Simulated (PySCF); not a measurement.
C2H8ClGaO (SMILES O.[CH3][Ga]([CH3])[Cl]), singlet, geometry from GFN2-xTB (such geometries of metal compounds can be far from the true shape) (in this run its highest filled SCF level lies above zero, so its values depend strongly on the basis, on diffuse functions most of all), atoms displaced at random by about 0.03 Å a coordinate; PySCF with TPSS/STO-3G, gradient by finite differences.

The PySCF input:
```python
from pyscf import gto, scf, dft

mol = gto.M(
    atom='''
Ga    0.04896362    0.26558101    0.24500256
Cl    1.02309902   -0.58252599   -1.47441266
C     0.82924343   -0.38722582    2.02118388
H     1.18419766   -1.43301124    1.89053497
H     0.02417738   -0.40981227    2.77084634
H     1.66627381    0.23637772    2.36874808
C    -0.99638748    1.90269519   -0.14880916
H    -1.80984953    2.01038314    0.56974166
H    -1.43764113    2.02954146   -1.15474137
H    -0.42054802    2.81137371   -0.01484128
O    -1.74221645   -1.17341856    0.06091806
H    -2.06022714   -1.04450925   -0.72820848
H    -1.36560844   -2.13015300    0.23461228
''',
    basis='sto-3g',
    verbose=4,
)

mf = dft.RKS(mol)
mf.xc = 'tpss'
mf.conv_tol = 1e-11
mf.kernel()
scan, done = mf.as_scanner(), []
scan.scf_summary = {}
def energy(d):
    c = mol.atom_coords()
    c[9, 1] += d
    e = scan(mol.set_geom_(c, unit='Bohr', inplace=False))
    done.append(scan.converged)
    return e
h = 0.05
fd = (energy(h) - energy(-h)) / (2 * h)
print('dE/dx =', fd)
```

The log (banner, timings and long lists left out):

```
PySCF version 2.14.0

[INPUT] verbose = 4
[INPUT] num. atoms = 13
[INPUT] num. electrons = 76
[INPUT] charge = 0
[INPUT] spin (= nelec alpha-beta = 2S) = 0
[INPUT] symmetry False subgroup None
[INPUT] Mole.unit = angstrom
[INPUT] Symbol           X                Y                Z      unit          X                Y                Z       unit  Magmom
[...]
nuclear repulsion = 473.591654720772
number of shells = 30
number of NR pGTOs = 150
number of NR cGTOs = 50
basis = sto-3g
ecp = {}

******** <class 'pyscf.dft.rks.RKS'> ********
method = RKS
initial guess = minao
damping factor = 0
level_shift factor = 0
DIIS = <class 'pyscf.scf.diis.CDIIS'>
diis_start_cycle = 1
diis_space = 8
diis_damp = 0
SCF conv_tol = 1e-11
SCF conv_tol_grad = None
SCF max_cycles = 50
direct_scf = True
direct_scf_tol = 1e-13
XC library pyscf.dft.libxc version 7.1.2
    S. Lehtola, C. Steigemann, M. J. T. Oliveira, and M. A. L. Marques,  SoftwareX 7, 1–5 (2018)
XC functionals = tpss
    J. Tao, J. P. Perdew, V. N. Staroverov, and G. E. Scuseria,  Phys. Rev. Lett. 91, 146401 (2003)
    J. P. Perdew, J. Tao, V. N. Staroverov, and G. E. Scuseria,  J. Chem. Phys. 120, 6898 (2004)
    J. Tao, J. P. Perdew, V. N. Staroverov, and G. E. Scuseria,  Phys. Rev. Lett. 91, 146401 (2003)
    J. P. Perdew, J. Tao, V. N. Staroverov, and G. E. Scuseria,  J. Chem. Phys. 120, 6898 (2004)
radial grids:
    Treutler-Ahlrichs [JCP 102, 346 (1995); DOI:10.1063/1.469408] (M4) radial grids

becke partition: Becke, JCP 88, 2547 (1988); DOI:10.1063/1.454033
pruning grids: <function nwchem_prune>
grids dens level: 3
symmetrized grids: False
atomic radii adjust function: <function treutler_atomic_radii_adjust>
small_rho_cutoff = 0
Set gradient conv threshold to 3.16228e-06
Initial guess from minao.
tot grids = 160568
init E= -2509.42685277986
[...]
cycle= 1 E= -2511.53605718539  delta_E= -2.11  |g|=  0.7  |ddm|=    4
[...]
cycle= 2 E= -2475.05802757545  delta_E= 36.5  |g|= 8.26  |ddm|=   11
[...]
cycle= 3 E= -2507.84825142538  delta_E= -32.8  |g|= 3.82  |ddm|= 8.67
[...]
cycle= 4 E= -2507.38203073023  delta_E= 0.466  |g|= 4.11  |ddm|= 2.95
[...]
cycle= 5 E= -2507.3811425824  delta_E= 0.000888  |g|= 4.11  |ddm|= 0.00116
[...]
cycle= 6 E= -2509.37159553155  delta_E= -1.99  |g|= 2.65  |ddm|=  1.8
[...]
cycle= 7 E= -2511.64557187941  delta_E= -2.27  |g|= 0.557  |ddm|= 4.31
[...]
cycle= 8 E= -2509.01396749608  delta_E= 2.63  |g|= 2.89  |ddm|= 4.59

WARN: HOMO 0.0804804202556318 == LUMO 0.081088585402899

cycle= 9 E= -2509.59463757755  delta_E= -0.581  |g|= 2.32  |ddm|= 2.23
[...]
cycle= 10 E= -2511.702051305  delta_E= -2.11  |g|= 0.351  |ddm|= 4.17
[...]
cycle= 11 E= -2509.52222589111  delta_E= 2.18  |g|= 2.46  |ddm|= 4.25
[...]
cycle= 12 E= -2509.61727436138  delta_E= -0.095  |g|= 2.37  |ddm|= 0.488
[...]
cycle= 13 E= -2509.69386821429  delta_E= -0.0766  |g|= 2.37  |ddm|= 0.59
[...]
cycle= 14 E= -2509.47235675121  delta_E= 0.222  |g|=  2.5  |ddm|= 0.541

WARN: HOMO 0.0877325973647159 == LUMO 0.0885407006672945

cycle= 15 E= -2509.61977670523  delta_E= -0.147  |g|= 2.49  |ddm|= 2.88
[...]
cycle= 16 E= -2511.7344167234  delta_E= -2.11  |g|= 0.323  |ddm|= 3.81
[...]
cycle= 17 E= -2509.93619519658  delta_E=  1.8  |g|= 1.95  |ddm|= 4.03
[...]
cycle= 18 E= -2511.76990431797  delta_E= -1.83  |g|= 0.0469  |ddm|= 3.96
[...]
cycle= 19 E= -2511.77079912934  delta_E= -0.000895  |g|= 0.0149  |ddm|= 0.237
[...]
cycle= 20 E= -2511.77090651733  delta_E= -0.000107  |g|= 0.00546  |ddm|= 0.0773
[...]
cycle= 21 E= -2511.77091659866  delta_E= -1.01e-05  |g|= 0.000681  |ddm|= 0.0112
[...]
cycle= 22 E= -2511.77091677803  delta_E= -1.79e-07  |g|= 0.000229  |ddm|= 0.00303
[...]
cycle= 23 E= -2511.77091680514  delta_E= -2.71e-08  |g|= 3.98e-05  |ddm|= 0.00076
[...]
cycle= 24 E= -2511.77091680581  delta_E= -6.76e-10  |g|= 1.31e-05  |ddm|= 0.000156
[...]
cycle= 25 E= -2511.77091680589  delta_E= -7.82e-11  |g|= 2e-06  |ddm|= 3.77e-05
[...]
[...]
converged SCF energy = -2511.77091680589
converged SCF energy = -2511.77097558059
[...]
   1 Ga     0.048963620000   0.265581010000   0.245002560000 AA    0.092527831867   0.501875372785   0.462987738217 Bohr
   2 Cl     1.023099020000  -0.582525990000  -1.474412660000 AA    1.933376946111  -1.100814581541  -2.786236121991 Bohr
   3 C      0.829243430000  -0.387225820000   2.021183880000 AA    1.567042973295  -0.731750748160   3.819483980586 Bohr
   4 H      1.184197660000  -1.433011240000   1.890534970000 AA    2.237809254751  -2.707998777023   3.572593322213 Bohr
   5 H      0.024177380000  -0.409812270000   2.770846340000 AA    0.045688626610  -0.774432952786   5.236140715853 Bohr
   6 H      1.666273810000   0.236377720000   2.368748080000 AA    3.148801149436   0.446689152749   4.476285129289 Bohr
   7 C     -0.996387480000   1.902695190000  -0.148809160000 AA   -1.882899451146   3.595572807627  -0.281208557227 Bohr
   8 H     -1.809849530000   2.010383140000   0.569741660000 AA   -3.420119938373   3.799073540043   1.076655699155 Bohr
   9 H     -1.437641130000   2.029541460000  -1.154741370000 AA   -2.716748001110   3.835277517850  -2.182144934005 Bohr
  10 H     -0.420548020000   2.784914849454  -0.014841280000 AA   -0.794720580028   5.262726345702  -0.028045954538 Bohr
  11 O     -1.742216450000  -1.173418560000   0.060918060000 AA   -3.292311940212  -2.217439707882   0.115118449440 Bohr
  12 H     -2.060227140000  -1.044509250000  -0.728208480000 AA   -3.893265048996  -1.973836417075  -1.376114588786 Bohr
  13 H     -1.365608440000  -2.130153000000   0.234612280000 AA   -2.580625944995  -4.025405773421   0.443352954660 Bohr

******** <class 'pyscf.scf.hf.RKS_Scanner'> ********
method = RKS_Scanner
initial guess = minao
damping factor = 0
level_shift factor = 0
DIIS = <class 'pyscf.scf.diis.CDIIS'>
diis_start_cycle = 1
diis_space = 8
diis_damp = 0
SCF conv_tol = 1e-11
SCF conv_tol_grad = None
SCF max_cycles = 50
direct_scf = True
direct_scf_tol = 1e-13
XC library pyscf.dft.libxc version 7.1.2
    S. Lehtola, C. Steigemann, M. J. T. Oliveira, and M. A. L. Marques,  SoftwareX 7, 1–5 (2018)
XC functionals = tpss
    J. Tao, J. P. Perdew, V. N. Staroverov, and G. E. Scuseria,  Phys. Rev. Lett. 91, 146401 (2003)
    J. P. Perdew, J. Tao, V. N. Staroverov, and G. E. Scuseria,  J. Chem. Phys. 120, 6898 (2004)
    J. Tao, J. P. Perdew, V. N. Staroverov, and G. E. Scuseria,  Phys. Rev. Lett. 91, 146401 (2003)
    J. P. Perdew, J. Tao, V. N. Staroverov, and G. E. Scuseria,  J. Chem. Phys. 120, 6898 (2004)
radial grids:
    Treutler-Ahlrichs [JCP 102, 346 (1995); DOI:10.1063/1.469408] (M4) radial grids

becke partition: Becke, JCP 88, 2547 (1988); DOI:10.1063/1.454033
pruning grids: <function nwchem_prune>
grids dens level: 3
symmetrized grids: False
atomic radii adjust function: <function treutler_atomic_radii_adjust>
small_rho_cutoff = 0
Set gradient conv threshold to 3.16228e-06
tot grids = 160568
init E= -2511.77918866287
[...]
cycle= 1 E= -2511.76994371993  delta_E= 0.00924  |g|= 0.0156  |ddm|= 0.0718
[...]
cycle= 2 E= -2511.76983439944  delta_E= 0.000109  |g|= 0.025  |ddm|= 0.107
[...]
cycle= 3 E= -2511.76973277874  delta_E= 0.000102  |g|= 0.03  |ddm|= 0.111
[...]
cycle= 4 E= -2511.7700694723  delta_E= -0.000337  |g|= 0.00452  |ddm|= 0.0781
[...]
cycle= 5 E= -2511.77007692941  delta_E= -7.46e-06  |g|= 0.000652  |ddm|= 0.0112
[...]
cycle= 6 E= -2511.77007708065  delta_E= -1.51e-07  |g|= 0.000167  |ddm|= 0.0014
[...]
cycle= 7 E= -2511.77007709095  delta_E= -1.03e-08  |g|= 7.08e-05  |ddm|= 0.000679
[...]
cycle= 8 E= -2511.77007709294  delta_E= -1.99e-09  |g|= 2.23e-05  |ddm|= 0.000169
[...]
cycle= 9 E= -2511.77007709312  delta_E= -1.78e-10  |g|= 5.64e-06  |ddm|= 4.52e-05
[...]
cycle= 10 E= -2511.77007709313  delta_E= -1.27e-11  |g|= 8.29e-07  |ddm|= 1.09e-05
[...]
cycle= 11 E= -2511.77007709314  delta_E= -6.37e-12  |g|= 1.25e-07  |ddm|= 2.8e-06
[...]
Extra cycle  E= -2511.77007709314  delta_E= 1.82e-12  |g|= 5.33e-07  |ddm|= 1.98e-06
converged SCF energy = -2511.77007709314
dE/dx = -0.008984874511952512
```
